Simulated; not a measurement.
Someone meant to run PBE0/6-31G on propyl chloride (C₃H₇Cl), singlet, at a GFN2-xTB geometry.

The input:
Input:
```yaml
crystal:
  periodic: [false, false, false]
  atoms:
    - {symbol: C, position_ang: [0.89556841, -0.62693231, 0.00894819]}
    - {symbol: C, position_ang: [2.36249557, -0.21115776, 0.02829502]}
    - {symbol: C, position_ang: [-0.00837571, 0.59425323, 0.00182904]}
    - {symbol: H, position_ang: [0.67244806, -1.23599530, 0.88678452]}
    - {symbol: H, position_ang: [0.69409767, -1.23025825, -0.87803793]}
    - {symbol: H, position_ang: [3.00106085, -1.09029661, 0.03327060]}
    - {symbol: Cl, position_ang: [-1.72614612, 0.10884623, -0.02082132]}
    - {symbol: H, position_ang: [2.60373276, 0.38459165, -0.84900501]}
    - {symbol: H, position_ang: [2.58209192, 0.37885692, 0.91510288]}
    - {symbol: H, position_ang: [0.13553048, 1.19997169, 0.89678449]}
    - {symbol: H, position_ang: [0.15739271, 1.20576508, -0.88537060]}
basis:
  gaussian:
    orbitals: 6-31G
hamiltonian:
  xc: pb0e
```

The log (banner, timings and long lists left out):

```
Error: YAML parse error: error: line 19 column 7: hamiltonian.xc: unknown variant `pb0e`, expected one of `lda`, `lda-pw`, `pw92`, `pbe`, `pbesol`, `rpbe`, `revpbe`, `blyp`, `pbe0`, `revpbe0`, `b3lyp`, `b3lyp5`, `hse06`, `wpbeh`, `hiss`, `lc_wpbe`, `cam_b3lyp`, `hf`, `r2scan`, `r2scanh`, `r2scan0`, `r2scan50`
  --> <input>:19:7
   |
17 |     orbitals: 6-31G
18 | hamiltonian:
19 |   xc: pb0e
   |       ^ hamiltonian.xc: unknown variant `pb0e`, expected one of `lda`, `lda-pw`, `pw92`, `pbe`, `pbesol`, `rpbe`, `revpbe`, `blyp`, `pbe0`, `revpbe0`, `b3lyp`, `b3lyp5`, `hse06`, `wpbeh`, `hiss`, `lc_wpbe`, `cam_b3lyp`, `hf`, `r2scan`, `r2scanh`, `r2scan0`, `r2scan50`
```

Problem. Find the mistake and give the fix.

Solution. The functional is misspelt as pb0e. The program stops before any SCF cycle: `Error: YAML parse error: error: line 19 column 7: hamiltonian.xc: unknown variant 'pb0e', expected one of 'lda', 'lda-pw', 'pw92', 'pbe', 'pbesol', 'rpbe', 'revpbe', 'blyp', 'pbe0', 'revpbe0', 'b3lyp', 'b3lyp5', 'hse06', 'wpbeh', 'hiss', 'lc_wpbe', 'cam_b3lyp'`. Mend: type pbe0.
Input:
```diff
 hamiltonian:
-  xc: pb0e
+  xc: pbe0
```
The mended run converges to -578.37414 Eh.
